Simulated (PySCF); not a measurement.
# Bond curve of RbAt

Set-up: PySCF, scalar-relativistic core potentials, basis sets Rb def2-SVP with ECP28, At def2-SVP with ECP60. Energies in eV from Rb + At in their ground configurations at the same level. State: ¹Σ⁺ (singlet), closed shell.

All columns are PBE0. A positive dipole means Rb(−)At(+).

| R (Å) | E (eV) | μ (D) | Mulliken charge on Rb (basis-dependent) | HOMO (eV) | LUMO (eV) | Mayer bond order | ⟨S²⟩ |
| --- | --- | --- | --- | --- | --- | --- | --- |
| 2.857 | -2.572 | -9.83 | 0.63 | -5.50 | -1.32 | 0.71 | 0.00 |
| 2.990 | -2.890 | -10.37 | 0.64 | -5.37 | -1.39 | 0.69 | 0.00 |
| 3.123 | -3.059 | -10.92 | 0.65 | -5.24 | -1.47 | 0.67 | 0.00 |
| 3.222 | -3.117 | -11.34 | 0.65 | -5.15 | -1.52 | 0.66 | 0.00 |
| 3.322 | -3.132 | -11.76 | 0.65 | -5.06 | -1.58 | 0.65 | 0.00 |
| 3.422 | -3.116 | -12.18 | 0.66 | -4.98 | -1.64 | 0.65 | 0.00 |
| 3.554 | -3.059 | -12.76 | 0.66 | -4.87 | -1.72 | 0.64 | 0.00 |
| 3.721 | -2.952 | -13.48 | 0.67 | -4.74 | -1.82 | 0.63 | 0.00 |
| 3.920 | -2.794 | -14.36 | 0.67 | -4.60 | -1.93 | 0.62 | 0.00 |
| 4.186 | -2.565 | -15.53 | 0.68 | -4.42 | -2.08 | 0.60 | 0.00 |

A fit through these points gives, at Re = 3.315 Å, μ = -11.73 D and dμ/dR = -4.25 D/Å; the reduced mass is 60.46 u.

How strong is the fundamental in the double-harmonic approximation, I = 42.26·(dμ/dR)²/μred km/mol?

I = 42.26·(-4.25)²/60.46 = 12.6 km/mol at PBE0.

These are scalar-relativistic numbers at best; spin–orbit coupling would shift them, the dissociation energy most.
